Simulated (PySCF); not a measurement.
Al(Me)(vinyl)(NH2) (C3H8AlN), SMILES C=[CH][Al]([CH3])[NH2].

Geometry optimised at B3LYP-D3(BJ)/def2-SVP. The structure was generated by enumeration; whether it is a known compound was not checked. One conformer was computed; it need not be the lowest.

Two levels are set side by side: PBE/def2-TZVP (PySCF) and PBE0/def2-TZVP (PySCF). Same geometry, gas phase. Differences are taken from unrounded values.

```json
[
 {"quantity": "orbital gap (eV)", "PBE0": "6.41", "PBE": "4.17", "PBE minus PBE0": "-2.24"},
 {"quantity": "highest occupied level (eV)", "PBE0": "-7.13", "PBE": "-5.79", "PBE minus PBE0": "1.34"},
 {"quantity": "lowest empty level (eV)", "PBE0": "-0.72", "PBE": "-1.62", "PBE minus PBE0": "-0.90"},
 {"quantity": "dipole moment (D)", "PBE0": "0.63", "PBE": "0.69", "PBE minus PBE0": "0.06"},
 {"quantity": "mean polarisability (bohr³)", "PBE0": "69.4", "PBE": "72.4", "PBE minus PBE0": "3.0"}
]
```

PBE's occupied levels lie high since its potential decays too fast outside the molecule; exact exchange lowers them and widens the gap. PBE's more diffuse valence density responds more strongly to a field. Differences between two approximate levels are no errors against the true value.

Rough cost on one machine, each run with all the roots and properties that it gave: PBE0 against PBE within a factor of 2.
